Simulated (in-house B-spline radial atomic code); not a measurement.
**Binding energies in Es⁺**

NIST's tabulated ground configuration is [Rn] 5f11 7s1; each binding energy is the energy of the ion with one electron taken from that subshell, relaxed, less that of the parent. Computed with a radial B-spline atomic code at the basis-set limit: Dirac-Kohn-Sham PBE, spherical fractional occupations, Fermi nucleus of rms radius 5.85048 fm. Energies include first-order Breit, QED and recoil terms.

```tsv
subshell	X-ray name	binding energy (eV)	-ε (eV)	relaxation (eV)
1s	K	138617	138593.6	-875.4
2s	L1	26670.8	26639.0	-167.6
2p1/2	L2	25881.4	25792.1	-224.0
2p3/2	L3	20335.2	20243.2	-163.5
3s	M1	6901.7	6882.5	-48.9
3p1/2	M2	6511.3	6486.7	-53.9
3p3/2	M3	5212.9	5183.7	-44.1
3d3/2	M4	4602.1	4558.4	-54.3
3d5/2	M5	4350	4306.1	-51.2
4s	N1	1842.5	1829.8	-20.3
4p1/2	N2	1658.9	1645.5	-20.6
4p3/2	N3	1308.2	1293.4	-17.9
4d3/2	N4	1018	1001.5	-18.3
4d5/2	N5	955.3	938.7	-17.6
4f5/2	N6	573.1	554.1	-18.9
4f7/2	N7	555.8	536.8	-18.6
5s	O1	430.6	422.8	-9.7
5p1/2	O2	354.8	347.0	-9.5
5p3/2	O3	264.7	256.7	-8.7
5d3/2	O4	153.5	145.6	-8.2
5d5/2	O5	140.2	132.2	-8.0
6s	P1	70.39	64.32	-6.42
6p1/2	P2	47.79	41.96	-6.08
6p3/2	P3	33.65	28.21	-5.51
5f	-	17.89	11.10	-6.66
7s	-	12.43	9.45	-3.01
```

Relaxation = -ε minus the binding energy without Breit, QED and recoil terms. With a density functional, K lines can miss by some tenths of a per cent, more in light atoms. For a density functional the relaxation so defined is negative, because -ε of a Kohn-Sham level is smaller than the binding energy.

Emission lines follow as differences of binding energies, with λ = 12398.42 eV·Å / E:

```csv
line,holes,energy (eV),wavelength (Å)
K-L3,1s → 2p3/2,118281.8,0.10482
K-L2,1s → 2p1/2,112735.6,0.10998
K-M3,1s → 3p3/2,133404.1,0.092939
L3-M5,2p3/2 → 3d5/2,15985.2,0.77562
L2-M4,2p1/2 → 3d3/2,21279.3,0.58265
L1-M3,2s → 3p3/2,21457.9,0.5778
L3-M1,2p3/2 → 3s,13433.5,0.92295
L2-N4,2p1/2 → 4d3/2,24863.4,0.49866
M5-N7,3d5/2 → 4f7/2,3794.2,3.2677
M4-N6,3d3/2 → 4f5/2,4029.0,3.0773
```

Q: What screening constant σ does Moseley's law, E = (3/4)·13.6057 eV·(Z - σ)², need for K-L3?

A: σ = -8.66.

Moseley's non-relativistic formula needs a falling, then negative, screening constant for heavy elements, because relativity binds the 1s electron more strongly than the formula allows.

Q: What does it cost to remove both a 4d3/2 and a 6s electron?

A: 1103 eV, which is 14.59 eV more than the two single binding energies together.

Q: What does it cost to remove both a 3d5/2 and a 4d5/2 electron?

A: 5351.8 eV, which is 46.47 eV more than the two single binding energies together.

Q: What does it cost to remove both a 6p1/2 and a 7s electron?

A: 68.474 eV, which is 8.253 eV more than the two single binding energies together.

Timing: 40 timed runs behind this took 1.3 to 1.9 s of wall time each (median 1.4 s), on one thread (processor not recorded).
